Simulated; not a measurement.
def2 core potentials replace the inner electrons of Sn.

Cartesian coordinates (Å):
```xyz
59

Sn     2.3907    -0.0944    -0.2140
Sn     0.7155     2.7288     0.2037
Sn    -2.5403     2.7610    -0.2760
Sn    -4.1920    -0.0539     0.1393
Sn    -2.5737    -2.8896    -0.2648
Sn     0.6819    -2.8964     0.2160
O      1.6471     1.2432     1.3155
O     -1.0752     2.8288     1.2710
O     -3.3815     1.5174     1.2417
O     -3.3997    -1.6304     1.2479
O     -1.1098    -2.9699     1.2832
O      1.6330    -1.4164     1.3199
Sn     1.0042    -0.0790     2.8722
Sn    -1.9436     1.6421     2.8425
Sn    -1.9635    -1.7665     2.8497
O     -0.9622    -0.0697     2.0418
O     -0.0440     1.5361     3.8534
O     -2.8478    -0.0550     3.8185
O     -0.0612    -1.6792     3.8587
O      1.5332     1.4860    -1.3124
O     -0.7569     2.8275    -1.3484
O     -3.4856     1.2676    -1.3825
O     -3.5020    -1.3900    -1.3772
O     -0.7905    -2.9791    -1.3362
O      1.5181    -1.6693    -1.3053
Sn     0.1113     1.6169    -2.9049
Sn    -2.8537    -0.0683    -2.9496
Sn     0.0922    -1.7868    -2.8987
O     -0.9003    -0.0781    -2.0994
O     -1.7794     1.5086    -3.9541
O     -1.7973    -1.6612    -3.9479
O      1.0680    -0.0920    -3.8324
H      1.5620     4.2079     0.3487
H     -3.3869     4.2378    -0.4304
H     -5.8974    -0.0434     0.2514
H     -3.4359    -4.3578    -0.4141
H      1.5082    -4.3861     0.3674
H      2.4081    -0.0835     3.8635
H     -2.6626     2.8807     3.7889
H     -2.6967    -2.9923     3.8016
H      0.3043     2.1501     4.5277
H     -3.5717    -0.0496     4.4736
H      0.2839    -2.2986     4.5297
H      0.8203     2.8430    -3.8768
H     -4.2711    -0.0622    -3.9185
H      0.7868    -3.0250    -3.8651
H     -2.1686     2.1981    -4.5259
H     -2.1927    -2.3464    -4.5207
H      1.3999    -0.0961    -4.7512
C      4.5824    -0.0269    -0.2327
C      5.0342     1.3609    -0.6782
C      5.0842    -0.4515     1.1456
H      4.8330    -0.7912    -0.9977
H      6.1437     1.3771    -0.7350
H      4.7366     2.1464     0.0461
H      4.6465     1.6398    -1.6771
H      4.7799     0.2639     1.9370
H      4.7396    -1.4633     1.4359
H      6.1952    -0.4704     1.1351
```
Charge +2, spin multiplicity 1.

Task: What is the computed LUMO, HOMO–LUMO gap, total energy, vertical electron affinity (Delta-SCF) and HOMO (PBE-D3(BJ)/def2-SVP run with an electronic-structure code)?

Result: 
The LUMO is -8.15 eV and the HOMO–LUMO gap is 3.44 eV. The total energy comes out as -4202.2985 Ha. The vertical electron affinity (Delta-SCF) is 6.71 eV and the HOMO is -11.59 eV.
